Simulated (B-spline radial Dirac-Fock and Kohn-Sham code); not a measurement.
# The Th atom: differential elastic cross section for electrons at 248 eV

Method: relativistic (Dirac) partial waves in the static field of the Dirac-Fock atom with Furness-McCarthy exchange, without polarisation or absorption potentials. Computed with a radial atomic solver. Below a few hundred eV the neglected polarisation potential matters, most of all at small angles.

| θ (°) | dσ/dΩ (a₀²/sr) | Sherman function |
| --- | --- | --- |
| 0 | 235 | 0.000 |
| 10 | 40.3 | -0.009 |
| 20 | 10.7 | 0.025 |
| 30 | 6.13 | 0.067 |
| 40 | 0.965 | 0.097 |
| 50 | 0.831 | -0.222 |
| 60 | 2.04 | -0.092 |
| 70 | 1.45 | -0.029 |
| 80 | 0.312 | 0.157 |
| 90 | 0.103 | 0.288 |
| 100 | 0.297 | -0.106 |
| 110 | 0.228 | -0.269 |
| 120 | 0.193 | -0.241 |
| 130 | 0.354 | -0.045 |
| 140 | 0.288 | 0.006 |
| 150 | 0.0169 | 0.044 |
| 160 | 0.245 | -0.029 |
| 170 | 1.09 | -0.007 |
| 180 | 1.59 | 0.000 |

**Question.** What integrated cross sections go with this distribution?

**Answer.** The total elastic cross section is 26.9 a₀², the first transport cross section 6.03 a₀² and the second, weighted with (3/2) sin²θ, 9.55 a₀². The mean deflection is ⟨1 − cos θ⟩ = 0.224, and 6.1 % of the collisions scatter beyond 90°.

On this grid of angles the cross section has minima near 50°, 90°, 120°, 150°, from interference among the few low partial waves with large phase shifts.

Phase shifts modulo π (rad) for κ = −1 to −5: 1.457, -0.967, -0.378, -0.192, -0.279.
